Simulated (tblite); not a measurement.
Computed values, GFN2-xTB/tblite, gas phase, harmonic and unscaled. Against measured fundamentals such values can be off by several per cent, at times by over 20. Modes of hydrogen on silicon can be 10 to 20 % off. One conformer each. Open shells enter through the occupations alone, without spin polarisation, and single modes of such species can be off by tens of per cent. Thermal functions are those of the rigid rotor and harmonic oscillator, without mixing of conformers.

Question: Order these by their zero-point energy, highest first (kJ/mol).
A. `[H]/N=C1\C[C@H](CC)[C]1C` [radical]
B. `C=C(C)[C@@]1(CO)C[SiH2]1`
C. `CO[Si@@H]1CC[C@@H]1[C@@H](C)F`
D. `C/C=C/C(=O)CC[SiH3]`
E. `C[SiH2][C@H](CF)OC1CC1`

Answer: C (471.6), E (458.2), A (451.5), B (420.1), D (415.5).

```json
{"SMILES": "CO[Si@@H]1CC[C@@H]1[C@@H](C)F", "atoms": "22", "mass (u)": "148.07", "symmetry number": "1", "modes under 300 cm⁻¹": "10", "ZPE (kJ/mol)": "471.6", "S translation (J/(mol K))": "181.9", "S rotation": "130.8", "S vibration": "247.0", "S spin": "0.0", "S": "559.7", "Cp": "270.6"}
{"SMILES": "C[SiH2][C@H](CF)OC1CC1", "atoms": "22", "mass (u)": "148.07", "symmetry number": "1", "modes under 300 cm⁻¹": "9", "ZPE (kJ/mol)": "458.2", "S translation (J/(mol K))": "181.9", "S rotation": "132.6", "S vibration": "265.2", "S spin": "0.0", "S": "579.8", "Cp": "278.9"}
{"SMILES": "[H]/N=C1\\C[C@H](CC)[C]1C", "atoms": "20", "mass (u)": "110.10", "symmetry number": "1", "modes under 300 cm⁻¹": "7", "ZPE (kJ/mol)": "451.5", "S translation (J/(mol K))": "178.2", "S rotation": "125.8", "S vibration": "190.9", "S spin": "5.8", "S": "500.8", "Cp": "231.6"}
{"SMILES": "C=C(C)[C@@]1(CO)C[SiH2]1", "atoms": "20", "mass (u)": "128.07", "symmetry number": "1", "modes under 300 cm⁻¹": "7", "ZPE (kJ/mol)": "420.1", "S translation (J/(mol K))": "180.1", "S rotation": "127.2", "S vibration": "221.7", "S spin": "0.0", "S": "529.0", "Cp": "254.7"}
{"SMILES": "C/C=C/C(=O)CC[SiH3]", "atoms": "20", "mass (u)": "128.07", "symmetry number": "1", "modes under 300 cm⁻¹": "7", "ZPE (kJ/mol)": "415.5", "S translation (J/(mol K))": "180.1", "S rotation": "128.9", "S vibration": "220.4", "S spin": "0.0", "S": "529.5", "Cp": "250.7"}
```

Entropies and Cp are for 500 K and 1 bar.

Timing: 5 timed runs behind this (GFN2-xTB harmonic vibrations; inputs of 20 to 22 atoms) took 0.53 to 1.7 s of wall time each (median 1.4 s), on one thread of Arm Neoverse N1 or Arm Neoverse V2. The hosts were shared, so the times are rough.
